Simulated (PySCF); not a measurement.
## C3H10Ge

The system: C3H10Ge, a small molecule; neutral, singlet. The structure, one conformer, was relaxed in the gas phase by PBE0-D3(BJ)/def2-SVP. No frequency run checks that it is a minimum.

SMILES: C[CH](C)[GeH3]

```xyz
14

C     0.359    0.127   -0.271
C     0.367   -1.350   -0.652
C    -0.741    0.899   -0.992
Ge    0.206    0.348    1.682
H     1.335    0.567   -0.540
H     0.483   -1.476   -1.742
H    -0.577   -1.844   -0.368
H     1.188   -1.900   -0.166
H    -0.639    0.803   -2.086
H    -1.741    0.516   -0.725
H    -0.723    1.973   -0.750
H     0.272    1.840    2.067
H    -1.146   -0.223    2.160
H     1.342   -0.404    2.406
```
Atom numbers follow the order of the file, from 1.

Shieldings: GIAO PBE0/pcSseg-1. Shifts are against computed references at the same level: C TMS (σ 184.4 ppm), H TMS (σ 31.27 ppm). Core levels by delta-SCF with SCAN, pcX-2 on the ionised atom and pcseg-1 elsewhere, spin-free X2C; from the vacuum level, for chosen atoms.

(1) Give the shieldings and core levels atom by atom.

(2) Which of C1, C2 holds its core electrons tightest, and by how much against the loosest?

(3) By CAM-B3LYP/def2-SVPD (TDDFT singlets, Tamm-Dancoff triplets, ionisation by delta-SCF), where does absorption start, and what does vertical ionisation take?

## Answers

(1) 
```tsv
atoms	bonded to	σ (ppm)	δ (ppm)	core level (eV)
C1	2 C + 1 Ge + 1 H	168.5	15.9	1s 290.30
C2 C3	1 C + 3 H	162.3	22.1	1s 290.59
Ge4	1 C + 3 H	1522.2	-	-
H5	1 C	30.13	1.13	-
H6 H7 H8	1 C	30.12	1.15	-
H9 H10 H11	1 C	30.12	1.15	-
H12 H13 H14	1 Ge	27.52	3.75	-
```

Values are those of this one static structure, with the three H of a rotating XH3 group averaged; atoms that internal rotation interchanges would show their mean in an NMR spectrum.

(2) C2 (bonded to 1 C + 3 H), by 0.29 eV over C1 (bonded to 2 C + 1 Ge + 1 H).

(3) The lowest singlet lies at 7.39 eV (f 0.004), the strongest of the first 6 at 8.27 eV (f 0.308), the lowest triplet at 7.10 eV; vertical ionisation takes 10.03 eV.

Shieldings and excitations lack spin-orbit coupling, which matters at and next to atoms heavier than Zn.

The 3 runs behind this took 70 s in all, one thread each of Arm Neoverse V2 on a shared host, launched as `OMP_NUM_THREADS=1 python cluster_run.py task.json out`.
